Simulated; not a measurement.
An input meant for Nb(C5H4Me)2H2 (C12H16Nb) (charge 0, doublet; scaled by 1.12).

```yaml
crystal:
  periodic: [false, false, false]
  atoms:
    - {symbol: Nb, position_ang: [-0.153437, -0.045980, -0.002236]}
    - {symbol: C, position_ang: [0.444223, -0.361137, 2.635130]}
    - {symbol: D, position_ang: [1.927616, -0.788496, 3.300007]}
    - {symbol: C, position_ang: [-0.101334, 1.135959, 2.423227]}
    - {symbol: C, position_ang: [-1.622898, 1.067897, 1.925855]}
    - {symbol: C, position_ang: [-2.028556, -0.481167, 1.817370]}
    - {symbol: C, position_ang: [-0.755054, -1.359779, 2.249024]}
    - {symbol: H, position_ang: [2.290535, -1.908839, 2.914635]}
    - {symbol: H, position_ang: [1.851705, -0.815875, 4.542428]}
    - {symbol: H, position_ang: [2.809812, 0.024125, 2.988693]}
    - {symbol: H, position_ang: [0.540436, 2.159754, 2.637139]}
    - {symbol: H, position_ang: [-2.346333, 2.030113, 1.681018]}
    - {symbol: H, position_ang: [-3.126678, -0.918527, 1.483687]}
    - {symbol: H, position_ang: [-0.704413, -2.586397, 2.308462]}
    - {symbol: C, position_ang: [0.194623, 0.564875, -2.630713]}
    - {symbol: C, position_ang: [1.166818, 1.776366, -3.272419]}
    - {symbol: C, position_ang: [0.617196, -0.970974, -2.416284]}
    - {symbol: C, position_ang: [-0.669334, -1.801399, -1.944809]}
    - {symbol: C, position_ang: [-1.901000, -0.776493, -1.852665]}
    - {symbol: C, position_ang: [-1.368154, 0.679712, -2.271830]}
    - {symbol: H, position_ang: [0.791654, 2.899271, -2.906355]}
    - {symbol: H, position_ang: [1.128842, 1.745618, -4.516573]}
    - {symbol: H, position_ang: [2.347432, 1.637077, -2.922558]}
    - {symbol: H, position_ang: [1.738442, -1.429441, -2.612025]}
    - {symbol: H, position_ang: [-0.704703, -3.005703, -1.704957]}
    - {symbol: H, position_ang: [-3.053924, -1.060185, -1.538383]}
    - {symbol: H, position_ang: [-2.038042, 1.707873, -2.339018]}
    - {symbol: H, position_ang: [1.005944, 1.552173, -0.118843]}
    - {symbol: H, position_ang: [1.718571, -0.670411, 0.143006]}
basis:
  gaussian: {orbitals: STO-3G}
magnetization: {spin_polarized: true, initial_magnetization: 1}
hamiltonian: {xc: {name: PBE-QIDH}}
scf: {omitted_lower_state_checks: [starts]}
```

```sh
$ dft run in.yaml --threads 2 --pin off --events-out ev --progress --plain --max-ram 22528MiB --backend cuda --devices 0, --max-vram 18GiB
```

**Question.** Predict how the program answers.

**Answer.** The program refused the input. An element symbol is wrong.
```
Error: YAML parse error: error: line 6 column 16: `D` is not an element symbol (H … Og, case-exact)
 --> <input>:6:16
4 |     - {symbol: Nb, position_ang: [-0.153437, -0.045980, -0.002236]}
5 |     - {symbol: C, position_ang: [0.444223, -0.361137, 2.635130]}
6 |     - {symbol: D, position_ang: [1.927616, -0.788496, 3.300007]}
7 |     - {symbol: C, position_ang: [-0.101334, 1.135959, 2.423227]}
8 |     - {symbol: C, position_ang: [-1.622898, 1.067897, 1.925855]}
```

Cost: the run behind this (29 atoms in its input) lasted 0.05 s of wall time on one NVIDIA H100 GPU, with 2 threads of AMD EPYC 7R13. The host and GPU were shared, so the time is rough. The program was a development build.
